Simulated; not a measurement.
Values are calculated unless marked as measured or tabulated.
All-electron atom: Mo+ in [Kr] 4d5 (the NIST ground configuration).

Code: a radial shooting solver on a logarithmic mesh with Libxc functionals. Model: scalar-relativistic Kohn-Sham, B86b exchange with PBE correlation, spin-polarised, spherical densities, finite nucleus; open shells are filled with parallel spins first (spin-orbit coupling, left out, can overturn this in heavy ions); Fermi nuclear charge, rms radius 4.4091 fm.

Energy parts (eV):
| part | energy |
|---|---|
| total | -110179.435 |
| kinetic | 113601.791 |
| electron-nucleus | -265258.261 |
| Hartree | 44853.285 |
| exchange-correlation | -3376.250 |

Orbitals (lengths in bohr, moments of r in powers of bohr):
orbital  occ.  eigenvalue (eV)      <r^4>
1s up       1        -19831.00  7.206e-06
1s down     1        -19831.02  7.206e-06
2s up       1        -2806.226   0.001335
2s down     1        -2805.736   0.001335
2p up       3        -2509.306  0.0009570
2p down     3        -2508.944  0.0009566
3s up       1        -482.8380    0.06878
3s down     1        -482.5904    0.06870
3p up       3        -385.5491    0.07604
3p down     3        -385.2697    0.07587
3d up       5        -227.3125    0.08371
3d down     5        -226.8674    0.08322
4s up       1         -71.8547      2.999
4s down     1         -69.1106      2.908
4p up       3         -46.1765      5.049
4p down     3         -43.1023      4.917
4d up       5         -11.4428      36.51
4d down     0          -8.0797      45.92
5s up       0         -10.4302      205.6
5p up       0          -6.2735      561.9

The highest occupied level is 4d up at -11.443 eV. The electron density at the nucleus is 9.271e+04 e/bohr^3 (large components only). Summed over all electrons, <r^2> = 38.51 bohr^2, which gives a Langevin (diamagnetic) susceptibility term of -30.5 x 10^-6 cm^3/mol. The spin density at the nucleus is -3.870 e/bohr^3 (1s -0.013, 2s -0.898, 3s 0.544, 4s -3.503). Spin moment in Bohr magnetons: 5. For comparison, the ionisation energy in NIST's Atomic Spectra Database is 16.2 eV (semi-empirical). In exact Kohn-Sham theory the highest level is minus the ionisation energy, but local and semilocal functionals leave it too shallow, through self-interaction and a potential that decays too fast; potentials with the right tail come closer.

The run behind this took 0.27 s of wall time on one thread (processor not recorded).
